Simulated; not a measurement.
`CCOB(C)Cl` + `[F][GaH][SeH]` → `C[Se][GaH][F]` + `CCOBCl`  (substitution at a C–B bond)

Program: an electronic-structure code. Geometries: PBE0-D4/def2-TZVP. ΔE: electronic, gas phase. CBS: MP2 limit from def2 TZ/QZ plus the TZ coupled-cluster correction, frozen cores. Functionals use def2-TZVPP. For Ga, Se outer-core shells are correlated without core-valence functions, which leaves a few kJ/mol of doubt a bond. Scalar relativity is left out up to krypton. One conformer a species, not always the lowest.

(1) Is it downhill or uphill in electronic energy at CCSD(T)/CBS, and by how much? (An estimate is asked.)

(2) What do these levels give: PBE-D4, r2SCAN-D4, PBE0-D4, MP2/def2-TZVPP, SCS-MP2/def2-QZVPP, MP2/CBS(def2)? (Best estimate.)

Largest T1 diagnostic among the species: 0.012.

Answers

(1) The program gave: Uphill: ΔE = +60.2 kJ/mol.

(2) Computed: PBE-D4 58.9, r2SCAN-D4 63.9, PBE0-D4 62.5, MP2/def2-TZVPP 59.5, SCS-MP2/def2-QZVPP 56.6, MP2/CBS(def2) 60.0 kJ/mol.

From PBE to PBE0 (25 % exact exchange), in def2-TZVPP and without D4, ΔE moves by +3.8 kJ/mol.

Wall times of runs on species here: PBE0-D4/def2-TZVP vibrational analysis (3 runs), 61 s to 2.2 min each. They ran on 2 to 4 threads of Intel Xeon Platinum 8581C (where recorded). Some shared hosts; development build.
